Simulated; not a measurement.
Trend from Rf to Hs: ionisation energy by Delta-SCF between NIST ground configurations, and size. Method: scalar-relativistic Kohn-Sham, r2SCAN, spin-unpolarised, spherical densities, finite nucleus; meta-GGA in the generalised Kohn-Sham scheme; Fermi nuclear charge, rms radius of each element as measured or else 0.836 A^(1/3) + 0.57 fm; computed with a radial shooting solver on a logarithmic mesh with Libxc functionals.

| species | configuration | IE (eV) | NIST (eV) | kind | -e(HOMO) (eV) | outermost | <r> outermost (bohr) | r at 0.001 e/bohr^3 (bohr) |
|---|---|---|---|---|---|---|---|---|
| Rf | [Rn] 5f14 6d2 7s2 | 5.506 | 6.02 | theory | 2.052 (6d) | 7s | 3.31 | 5.00 |
| Db | [Rn] 5f14 6d3 7s2 | 6.602 | 6.8 | theory | 2.880 (6d) | 7s | 3.14 | 4.91 |
| Sg | [Rn] 5f14 6d4 7s2 | 7.648 | 7.8 | semi-emp. | 3.686 (6d) | 7s | 3.00 | 4.81 |
| Bh | [Rn] 5f14 6d5 7s2 | 8.665 | 7.7 | semi-emp. | 4.480 (6d) | 7s | 2.88 | 4.71 |
| Hs | [Rn] 5f14 6d6 7s2 | 9.663 | 7.6 | semi-emp. | 5.269 (6d) | 7s | 2.77 | 4.61 |

Reference values: NIST Atomic Spectra Database (exp. = measured, semi-emp. = semi-empirical, theory = theoretical value adopted there). Spin polarisation and multiplet splitting are left out, so open shells lie too high by an amount that depends on their filling. Spin-orbit splitting is averaged out at the scalar-relativistic level.

Beside tabulated values, note that spin-unpolarised runs miss the spin-polarisation part of the exchange energy of open shells, and scalar-relativistic runs lack spin-orbit coupling.

Timing: 10 timed runs behind this needed 0.11 to 0.14 s of wall time each (median 0.12 s), on one thread (processor not recorded).
